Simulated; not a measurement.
Calculated with an electronic-structure code (gas phase, PBE0-D4/def2-TZVP geometries, no zero-point term in ΔE). CBS: MP2 limit from def2 TZ/QZ plus the TZ coupled-cluster correction, frozen cores. DFT in def2-TZVPP. B3LYP here is the variant with VWN-RPA as its local correlation; programs differ in this. For Se outer-core shells are correlated without core-valence functions, which leaves a few kJ/mol of doubt a bond. Scalar relativity is left out up to krypton. One conformer a species, not always the lowest.

`CCNCC` + H₂Se → `CC[SeH]` + `CCN`  (substitution at a C–N bond)

CCSD(T)/CBS gives -21.2 kJ/mol.

(1) Another level gave -19.1 kJ/mol. Which?
A. CAM-B3LYP-D4/def2-TZVPP
B. SCS-MP2/def2-TZVPP
C. B3LYP-D4/def2-TZVPP
D. LDA (SPW92)/def2-TZVPP

(2) What do rigid-rotor, harmonic-oscillator terms from PBE0-D4/def2-TZVP frequencies (298.15 K, 1 bar) make of the CCSD(T)/CBS value? (An estimate is asked.)

Largest T1 diagnostic among the species: 0.009.

Answers

(1) C. B3LYP-D4 -19.1, CAM-B3LYP-D4 -14.2, LDA (SPW92) -8.9, SCS-MP2/def2-TZVPP -23.3 kJ/mol.

(2) The calculation gave: ΔZPE = +8.3 kJ/mol, ΔH = -14.2 kJ/mol, ΔS = 16 J/(mol·K), ΔG = -18.8 kJ/mol.

Leaving LDA and LC-ωPBE aside and taking each functional with its dispersion term where it has one, the values, not all of them listed here, spread over 7.8 kJ/mol, from B2PLYP to CAM-B3LYP-D4. LDA lies +13.8 kJ/mol from PBE without D4. From BLYP to BHLYP (50 % exact exchange), in def2-TZVPP and without D4, ΔE moves by +5.9 kJ/mol. At CCSD(T), def2-SVP lies +22.1 kJ/mol from the extrapolated value and def2-TZVPP +1.5 kJ/mol.

CCSD(T)/CBS has its own doubt, a few kJ/mol and more with outer-core shells, so smaller differences from it don't rank the levels.

Wall-clock times of runs on species here (3 to 16 atoms): LC-wPBE/def2-TZVPP single point (2 runs), 0.72 to 3.3 s each; CAM-B3LYP-D4/def2-TZVPP single point (4 runs), 0.98 to 4.5 s each; PBE0-D4/def2-TZVP relaxation (4 runs), 3.7 to 24 s each; PBE0-D4/def2-TZVP vibrational analysis (4 runs), 4.5 s to 4 min each. They ran on 2 to 4 threads of AMD EPYC 7R13 or Arm Neoverse V2 (where recorded). Some hosts were shared, and the program was a development build.
